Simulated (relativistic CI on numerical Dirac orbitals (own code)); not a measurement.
## Cf³⁺ (5f9) in a crystal field

Calculated by Dirac-Coulomb-Breit CI, separate exchange-only KLI orbitals for each configuration, QED by a radiative potential, valence Slater integrals scaled by 0.85, one configuration in a parametric crystal field (own radial code).

Field parameters in Wybourne normalisation; cubic f-shell fields have B⁴₄ = √(5/14) B⁴₀ and B⁶₄ = −√(7/2) B⁶₀. The field is a parameter set, without covalency.

S and J are read from ⟨S²⟩ = S(S + 1) and ⟨J²⟩ = J(J + 1) of each level; they are not fictitious spins.

D3d, B20 = 5750, B40 = -2460, B43 = -3040, B60 = 1920, B63 = 1050, B66 = -1640 cm⁻¹, the lowest 16 levels:

```csv
E (cm⁻¹),Degeneracy,Irrep,S,J
0.0,2,Γ5+Γ6,2.23,7.49
144,2,Γ4,2.24,7.49
579,2,Γ4,2.23,7.48
1101,2,Γ5+Γ6,2.22,7.45
1556,2,Γ4,2.21,7.43
2067,2,Γ4,2.20,7.44
2370,2,Γ5+Γ6,2.21,7.44
2544,2,Γ4,2.21,7.45
7671,2,Γ5+Γ6,2.04,5.25
7690,2,Γ4,1.99,5.09
7800,2,Γ4,2.31,6.28
8070,2,Γ4,2.04,5.28
8107,2,Γ5+Γ6,2.01,5.16
8279,2,Γ4,2.10,5.50
8390,2,Γ4,2.09,5.52
8759,2,Γ4,2.18,5.80
```

Principal g values of the ground doublet: 0.00, 0.00, 18.96.

Oh, B40 = -2150, B60 = 960 cm⁻¹, the lowest 10 levels:

```
E (cm⁻¹)  Degeneracy  Irrep     S     J
     0.0           4     Γ8  2.22  7.50
    74.1           2     Γ7  2.23  7.50
    98.1           4     Γ8  2.22  7.50
     461           2     Γ6  2.22  7.49
     503           4     Γ8  2.21  7.49
    7432           4     Γ8  1.99  5.09
    7566           4     Γ8  1.99  5.10
    7659           2     Γ7  2.21  5.89
    7660           4     Γ8  2.10  5.49
    7733           2     Γ6  2.18  5.82
```

The next free-ion level lies 7548 cm⁻¹ above the lowest; the field splits the ground level into components whose J stays near 15/2 as long as their spread is small against that gap.

Levels of this model without a field, named by their leading LS term: 6H°_15/2 0, 4F°_9/2 7548, 6F°_11/2 7600, 6H°_13/2 7860, 6H°_11/2 11894, 6H°_9/2 13250, 4D°_3/2 13498, 6F°_7/2 14101 cm⁻¹.
